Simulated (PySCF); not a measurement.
Method: TPSSh-D3(BJ)/def2-TZVP // PBE0-D3(BJ)/def2-SVP (PySCF). All species are isolated molecules in the gas phase. One relaxed conformer stands for a flexible species; it need not be the lowest. 

Reference species (SMILES): `C[N](C)[In]([N](C)C)[Cl]` (C–N–In–Cl torsion -4°, Cl–In–N–C torsion 4°) (neutral, multiplicity 1).

```yaml
HOMO–LUMO gap: 3.62 eV
LUMO: -1.70 eV
```

Changed species: `C[N](C)[In]([Cl])[Cl]` (C–N–In–Cl torsion 180°) (1 of 3 Cl replaced by N(CH3)2; the reference has 2 of 3 Cl replaced by N(CH3)2).

**Question.** What does the change do to the HOMO–LUMO gap and LUMO?

**Answer.** the HOMO–LUMO gap drops by 0.20 eV, to 3.42 eV; the LUMO falls by 0.88 eV, to -2.58 eV.
